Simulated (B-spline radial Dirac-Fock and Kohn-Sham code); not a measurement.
# Lr³⁺: non-radiative channels of the M1 vacancy

System: Lr³⁺, 1s2 2s2 2p6 3s2 3p6 3d10 4s2 4p6 4d10 4f14 5s2 5p6 5d10 5f14 6s2 6p6.

Input file task.json (cfg lists n, l and occupation; rrms is the nuclear radius in fm):

```json
{"items": [{
  "Z": 103,
  "q": 3,
  "cfg": [[1, 0, 2], [2, 0, 2], [2, 1, 6], [3, 0, 2], [3, 1, 6], [3, 2, 10], [4, 0, 2], [4, 1, 6], [4, 2, 10], [4, 3, 14], [5, 0, 2], [5, 1, 6], [5, 2, 10], [5, 3, 14], [6, 0, 2], [6, 1, 6]],
  "A": 266,
  "rrms": 5.9465,
  "do": ["binding", "quiet", "decay"],
  "holes": ["K", "L1", "L2", "L3", "M1", "M2", "M3", "M4", "M5", "N1", "N2", "N3", "N4", "N5", "N6", "N7"]
}]}
```

Command: `python xray_run.py task.json out`

Method: one-electron (LDA, Dirac) transition rates at Dirac-Fock energies. Computed with an atomic code on a B-spline grid. Kinetic energies are configuration averages from the vacuum level; the two-hole energies are estimated from single-hole states.

```tsv
transition	kinetic energy (eV)	width (meV)	share (%)
M1-M3N2	1.47	1060	5.0
M1-M2O3	81.93	413	1.9
M1-M2O4	216.5	248	1.2
M1-M2O5	234.4	306	1.4
M1-M3N3	457.2	504	2.4
M1-M4N1	480.9	566	2.7
M1-M5N1	780.2	749	3.5
M1-M3N5	864.8	564	2.7
M1-M4N3	1146.3	263	1.2
M1-M3N6	1298.5	4270	20.1
M1-M3N7	1321.9	4990	23.6
M1-M5N3	1446.0	280	1.3
M1-M3O1	1483.2	230	1.1
M1-M4N5	1554.7	199	0.9
M1-M3O2	1574.0	249	1.2
M1-M5N4	1774.2	237	1.1
M1-M5N5	1855.5	305	1.4
M1-M4N6	1992.6	211	1.0
M1-M3O6	1999.7	419	2.0
M1-M3O7	2002.7	473	2.2
M1-M4N7	2012.3	211	1.0
M1-M5N6	2288.7	274	1.3
M1-M5N7	2313.2	381	1.8
M1-N1N5	4559.0	218	1.0
```

Coster-Kronig rates are the weakest part of this model and often come out 1.5 to 2.5 times too large. The listed channels hold 83 % of the non-radiative rate. Summed by principal shells, of 21.2 eV in all: MMN 73.3 %, MMO 15.9 %, MNN 6.5 %, MNO 2.2 %, MMP 1.7 %, MNP 0.2 %.
